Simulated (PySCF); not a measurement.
## Atomic charges by several schemes

Species: Au(NCMe)(OAc), C₄H₆AuNO₂ (singlet state).
Structure used (PBE0-D3(BJ)/def2-SVP), in Å, numbered top down from 1:
```
atom  x, y, z in Å
Au1    0.2529    0.4061   -0.0180
N2     0.2325    0.4882    1.9415
C3     0.2031    0.5062    3.0938
C4     0.1621    0.5278    4.5394
H5     0.6040    1.4629    4.9127
H6     0.7296   -0.3236    4.9425
H7    -0.8800    0.4598    4.8840
O8     0.3244    0.4111   -2.0085
C9    -0.2390   -0.6057   -2.6117
C10   -0.1640   -0.4941   -4.1176
O11   -0.7846   -1.5340   -2.0490
H12   -0.4467   -1.4472   -4.5799
H13    0.8445   -0.1927   -4.4324
H14   -0.8582    0.2915   -4.4537
```

Density: PBE0/pcSseg-1 (def2-TZVP on Au) (PySCF); schemes: Mulliken and ESP-fitted. Isolated species at its PBE0-D3(BJ)/def2-SVP geometry, gas phase. Atoms past krypton carry effective core potentials; spin–orbit coupling is left out.

Tabulate the Mulliken and ESP-fitted charges.

In e:

| atom | environment | Mulliken | ESP-fitted |
| --- | --- | --- | --- |
| Au1 | gold bonded to N and O | +0.333 | +0.260 |
| N2 | nitrogen bonded to Au and C | -0.416 | -0.404 |
| C3 | carbon bonded to C and N | +0.236 | +0.527 |
| C4 | carbon bonded to C and 3 H | -0.209 | -0.585 |
| H5 | hydrogen on C4 | +0.189 | +0.213 |
| H6 | hydrogen on C4 | +0.190 | +0.221 |
| H7 | hydrogen on C4 | +0.190 | +0.222 |
| O8 | oxygen bonded to Au and C | -0.595 | -0.577 |
| C9 | carbon bonded to C and 2 O | +0.415 | +0.918 |
| C10 | carbon bonded to C and 3 H | -0.268 | -0.665 |
| O11 | oxygen bonded to C | -0.457 | -0.636 |
| H12 | hydrogen on C10 | +0.127 | +0.165 |
| H13 | hydrogen on C10 | +0.130 | +0.169 |
| H14 | hydrogen on C10 | +0.135 | +0.173 |

Mean size of the charges over all atoms: ESP-fitted 0.410 e, Mulliken 0.278 e. Each set sums to the total charge, 0, to within 0.001 e. The Mulliken scheme gives each basis function's population to the atom it is centred on and halves the overlap population of two atoms between them. The ESP scheme fits charges at the nuclei, held to the total charge, to the electrostatic potential on points at 1.4 to 2.0 times the van der Waals radii.

Lowest charge. The schemes don't all agree: Mulliken O8 (-0.595); ESP-fitted C10 (-0.665).

Highest charge. All schemes agree: Mulliken C9 (+0.415); ESP-fitted C9 (+0.918).

Sum the charges by element, for elements with more than one atom.

```
element  atoms  Mulliken  ESP-fitted
      C      4    +0.175      +0.196
      H      6    +0.961      +1.162
      O      2    -1.053      -1.214
```

How many electrons does the ESP-fitted scheme count on O11?

Z − q = 8 − (-0.636) = 8.636.

Run time: the PBE0/pcSseg-1 Au:def2-TZVP NMR shielding run behind this (14 atoms in its input) needed 40 s on one thread of Arm Neoverse V1, with a peak memory of 1 GiB. The host was shared with other jobs, which can slow a run.
